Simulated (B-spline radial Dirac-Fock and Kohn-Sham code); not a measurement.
## Scattering functions of Pm²⁷⁺

System: Pm²⁷⁺, [Ar] 3d10 4s2 4p4.

Input file task.json (cfg lists n, l and occupation; rrms is the nuclear radius in fm):

```json
{"items": [{
  "Z": 61,
  "q": 27,
  "cfg": [[1, 0, 2], [2, 0, 2], [2, 1, 6], [3, 0, 2], [3, 1, 6], [3, 2, 10], [4, 0, 2], [4, 1, 4]],
  "A": 145,
  "rrms": 4.962,
  "do": ["scatter"],
  "s": [0.0, 0.09, 0.11, 0.13, 0.16, 0.2, 0.24, 0.3, 0.37, 0.45, 0.55, 0.68, 0.84, 1.03, 1.26, 1.56, 1.91, 2.35, 2.89, 3.56, 4.38, 5.38, 6.62],
  "pz": [0, 0.1, 0.14, 0.21, 0.3, 0.44, 0.64, 0.92, 1.3, 1.9, 2.8, 4.1, 5.9, 8.5, 12.0, 18.0, 26.0, 38.0, 54.0, 79.0, 110.0],
  "hv_scatter": [1000, 2000, 8047.8, 17479.3, 30000, 50000, 200000, 500000]
}]}
```

Command: `python xray_run.py task.json out`

These are calculated numbers from a radial B-spline solver; the model is Dirac-Fock densities. f₀ is the Fourier transform of the spherical electron density, S the Waller-Hartree incoherent function, and s = sin θ/λ. The electron scattering factor follows from the Mott-Bethe formula f_e = 0.023934 Å⁻¹·(Z − f₀)/s².

```
s (Å⁻¹)      f₀       S  f_e (Å)
      0  34.000   0.000        –
   0.09  33.802   0.204   80.364
   0.11  33.706   0.303   53.989
   0.13  33.590   0.420   38.818
   0.16  33.383   0.629   25.819
    0.2  33.047   0.965   16.726
   0.24  32.644   1.360   11.782
    0.3  31.929   2.043    7.731
   0.37  30.951   2.944    5.253
   0.45  29.686   4.055    3.701
   0.55  27.961   5.484    2.614
   0.68  25.634   7.296    1.831
   0.84  22.863   9.353    1.294
   1.03  19.936  11.520    0.926
   1.26  16.999  13.790    0.663
   1.56  13.936  16.306    0.463
   1.91  11.071  18.802    0.328
   2.35   8.363  21.438    0.228
   2.89   6.340  24.008    0.157
   3.56   5.119  26.357    0.106
   4.38   4.254  28.363    0.071
   5.38   3.314  30.003    0.048
   6.62   2.361  31.252    0.032
```

f₀ starts at the number of electrons, 34, and has fallen to half at s ≈ 1.26 Å⁻¹. The sum of ⟨r²⟩ over the electrons is 3.329 bohr². For an ion f_e diverges as s goes to zero, because of the net charge.
